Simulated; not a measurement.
Species: Hf40+. Configuration: [Ar] 3d10 4s2 4p2.

Method: scalar-relativistic Kohn-Sham, SCAN, spin-unpolarised, spherical densities, finite nucleus; meta-GGA in the generalised Kohn-Sham scheme; Fermi nuclear charge, rms radius 5.347 fm; computed with a radial shooting solver on a logarithmic mesh with Libxc functionals.

Energy parts (eV):
total: -382762.79
kinetic: 421776.56
electron-nucleus: -878658.42
Hartree: 80602.44
exchange-correlation: -6483.37

Orbitals (lengths in bohr, moments of r in powers of bohr; <r^-3> diverges for s and p1/2; r(90%) holds 90 % of the orbital's charge):
orbital,occ.,eigenvalue (eV),<r^4>,r(90%),<r^-3>,<1/r>
1s,2,-67207.19,6.628e-07,0.0345,-,83.79
2s,2,-13035.31,0.00009993,0.124,-,19.61
2p,6,-11669.78,0.00007751,0.117,17840,17.88
3s,2,-4316.177,0.003447,0.300,-,7.376
3p,6,-3903.637,0.003610,0.305,4092,6.849
3d,10,-3429.331,0.002699,0.285,533.9,6.475
4s,2,-2039.875,0.05072,0.583,-,3.563
4p,2,-1883.740,0.05721,0.602,1331,3.355

The highest occupied level is 4p at -1883.7 eV. The density falls to 0.001 e/bohr^3 at r = 1.01 bohr. Summed over all electrons, <r^2> = 1.624 bohr^2, which gives a Langevin (diamagnetic) susceptibility term of -1.29 x 10^-6 cm^3/mol.

Time and hardware: the calculation behind this took 0.12 s of wall time on one thread (processor not recorded).
